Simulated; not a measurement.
Reactions of C$_{3}$H$_{6}$ClF (`CC(C)(F)Cl`).

Program: an electronic-structure code. Geometries: PBE0-D4/def2-TZVP. ΔE: electronic, gas phase. CCSD(T)/CBS adds triple-zeta CCSD(T) − MP2 to the extrapolated MP2 energy (def2 sets, frozen cores). This one scheme is used for every species, atoms too. For atomizations the MP2-based limit and the directly extrapolated one differ by several kJ/mol either way, and by 10 to 25 for some Ge, Se and Sn compounds, so smaller differences from it don't rank the levels. Functionals use def2-TZVPP. Open shells (•) are unrestricted, without spin–orbit coupling. Spin–orbit coupling would lower the free atoms: a little for C, Cl, F. One conformer a species, not always the lowest.

```tsv
reaction	PBE0-D4 (kcal/mol)	ωB97X-V (kcal/mol)
`CC(C)(F)Cl` + `N=C(F)F` → `CN=C(F)F` + `CC(F)Cl`	10.6	11.0
`CC(C)(F)Cl` → `FCCCCl`	7.5	7.6
`CC(C)(F)Cl` → 3 C• + Cl• + F• + 6 H•	1009.2	1004.1
`CC(C)(F)Cl` + `F[SiH]1CN1` → `CN1C[SiH]1F` + `CC(F)Cl`	9.2	10.1
`CC(C)(F)Cl` + HCl → `CC(C)(Cl)Cl` + H–F	1.5	3.2
`CC(C)(F)Cl` + `CC=C(C)C` → `CC(C)=C(C)C` + `CC(F)Cl`	7.6	8.0
```

Question: Give the CCSD(T)/CBS values in the same order. (An estimate is asked.)

Answer: Computed: 11.9, 7.6, 1002.2, 11.1, -0.8, 8.4 kcal/mol.

Largest T1 diagnostic: 0.013, for `N=C(F)F`.

Wall-clock times of runs on species here: PBE0-D4/def2-TZVP vibrational analysis (10 runs), 1.2 s to 3.7 min each. They ran on 2 to 4 threads of various Arm Neoverse processors (where recorded). Some shared hosts; development build.
